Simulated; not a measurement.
Calculated with an electronic-structure code (gas phase, PBE0-D4/def2-TZVP geometries, no zero-point term in ΔE). CCSD(T)/CBS is the MP2 limit (def2-TZVPP, def2-QZVPP) plus CCSD(T) − MP2 in def2-TZVPP, frozen cores. This one scheme is used for every species. One conformer a species, not always the lowest. Close contacts that the SMILES don't draw, and that count in the energies: H···Al 1.98 Å in `[CH3][AlH][SiH2]S[SiH3]`.

Consider the formal exchange of groups at the Si–Al bond: `[CH3][AlH][SiH2]S[SiH3]` + CH₄ → `C[SiH2]S[SiH3]` + `[CH3][AlH2]`.

```json
{"species": "`[CH3][AlH][SiH2]S[SiH3]`", "CCSD(T)/CBS(def2) energy (Eh)": "-1261.46273"}
{"species": "CH₄", "CCSD(T)/CBS(def2) energy (Eh)": "-40.46206"}
{"species": "`C[SiH2]S[SiH3]`", "CCSD(T)/CBS(def2) energy (Eh)": "-1018.85612"}
{"species": "`[CH3][AlH2]`", "CCSD(T)/CBS(def2) energy (Eh)": "-283.05813"}
```

(1) Work out ΔE.

Largest T1 diagnostic among the species: 0.012.

Answers

(1) ΔE = (-1018.85612) + (-283.05813) − (-1261.46273) − (-40.46206) = 0.01054 Eh = +27.7 kJ/mol.

In def2-TZVPP, CCSD(T) changes the Hartree–Fock value by +34.4 kJ/mol (the triples alone add +5.9 kJ/mol) and MP2 changes it by +29.3 kJ/mol. The D4 term adds +9.5 kJ/mol with B3LYP and +5.6 kJ/mol with PBE0; it sums over pairs of atoms, weighted by their polarisabilities, and B3LYP, whose exchange is more repulsive, gets the larger term.

B3LYP here is the variant with VWN-RPA as its local correlation; programs differ in this.

Wall-clock times of runs on species here (5 to 14 atoms): PBE0-D4/def2-TZVPP single point (4 runs), 0.25 to 5 s each on 2 to 4 threads; CCSD(T)/def2-QZVPP single point (2 runs), 4.8 s to 6.2 min each on 2 threads. They ran on AMD EPYC 9R45 or Arm Neoverse V2 (where recorded). Some hosts were shared, and the program was a development build.
